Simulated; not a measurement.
Species: Ga2+. Configuration: [Ar] 3d10 4s1 (the NIST ground configuration).

All-electron calculation, non-relativistic Kohn-Sham, exchange-only LDA, spin-polarised, spherical densities, point nucleus; open shells are filled with parallel spins first. Program: a radial shooting solver on a logarithmic mesh with Libxc functionals.

Energy parts (eV):
| part | energy |
|---|---|
| total | -52196.641 |
| kinetic | 52196.641 |
| electron-nucleus | -124583.461 |
| Hartree | 22060.420 |
| exchange | -1870.240 |

Orbitals (lengths in bohr, moments of r in powers of bohr; r(max) is where P^2 peaks):
| orbital | occ. | eigenvalue (eV) | <1/r> | r(max) | <r> | <r^2> |
|---|---|---|---|---|---|---|
| 1s up | 1 | -10090.69 | 30.46 | 0.03266 | 0.04950 | 0.003282 |
| 1s down | 1 | -10090.62 | 30.46 | 0.03266 | 0.04950 | 0.003282 |
| 2s up | 1 | -1248.079 | 6.665 | 0.1861 | 0.2219 | 0.05803 |
| 2s down | 1 | -1248.079 | 6.665 | 0.1861 | 0.2220 | 0.05803 |
| 2p up | 3 | -1109.084 | 6.641 | 0.1479 | 0.1924 | 0.04531 |
| 2p down | 3 | -1109.072 | 6.641 | 0.1479 | 0.1924 | 0.04532 |
| 3s up | 1 | -161.0975 | 2.135 | 0.5742 | 0.6645 | 0.5102 |
| 3s down | 1 | -161.0405 | 2.136 | 0.5742 | 0.6639 | 0.5091 |
| 3p up | 3 | -116.0306 | 2.010 | 0.5708 | 0.6855 | 0.5547 |
| 3p down | 3 | -115.9441 | 2.013 | 0.5707 | 0.6843 | 0.5523 |
| 3d up | 5 | -38.5401 | 1.656 | 0.5304 | 0.8029 | 0.8380 |
| 3d down | 5 | -38.2597 | 1.671 | 0.5296 | 0.7909 | 0.8073 |
| 4s up | 1 | -25.6371 | 0.6155 | 1.820 | 2.111 | 5.064 |
| 4s down | 0 | -23.4138 | 0.6230 | 1.791 | 2.101 | 5.039 |

The highest occupied level is 4s up at -25.637 eV. The electron density at the nucleus is 2.033e+04 e/bohr^3. Virial ratio -V/T = 2.00000. Spin moment in Bohr magnetons: 1. Summed over all electrons, <r^2> = 18.03 bohr^2, which gives a Langevin (diamagnetic) susceptibility term of -14.3 x 10^-6 cm^3/mol. The density falls to 0.001 e/bohr^3 at r = 3.32 bohr.

Cost: the run behind this took 0.17 s on one thread (processor not recorded).
